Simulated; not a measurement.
Ionisation of neutral nobelium, [Rn] 5f14 7s2, to [Rn] 5f14 7s1 as the strength of local exchange is varied. Method: scalar-relativistic Kohn-Sham, Slater X-alpha exchange (alpha = 2/3 is LDA exchange), no correlation, spin-polarised, spherical densities, finite nucleus; Fermi nuclear charge, rms radius 5.9 fm (estimated from 0.836 A^(1/3) + 0.57 fm); computed with a radial shooting solver on a logarithmic mesh with Libxc functionals.

| alpha | E(No) (hartree) | exchange (hartree) | IE (eV) | -e of the level emptied (eV) | <r> of it (bohr) |
|---|---|---|---|---|---|
| 0.587 | -36447.6679 | -477.3489 | 5.494 | 3.080 (7s) | 3.913 |
| 0.667 | -36513.4461 | -543.4641 | 5.865 | 3.457 (7s) | 3.821 |
| 0.699 | -36539.7934 | -569.9805 | 6.018 | 3.614 (7s) | 3.785 |
| 0.725 | -36561.2156 | -591.5547 | 6.144 | 3.743 (7s) | 3.757 |
| 0.763 | -36592.5493 | -623.1338 | 6.330 | 3.937 (7s) | 3.716 |
| 0.934 | -36733.9081 | -765.9386 | 7.209 | 4.857 (7s) | 3.545 |

NIST Atomic Spectra Database: 6.626 eV (measured). The Delta-SCF value meets it near alpha = 0.82.

Beside tabulated values, note that scalar-relativistic runs lack spin-orbit coupling.

Cost: 12 timed runs behind this took 0.7 to 0.9 s of wall time each (median 0.77 s), on one thread (processor not recorded).
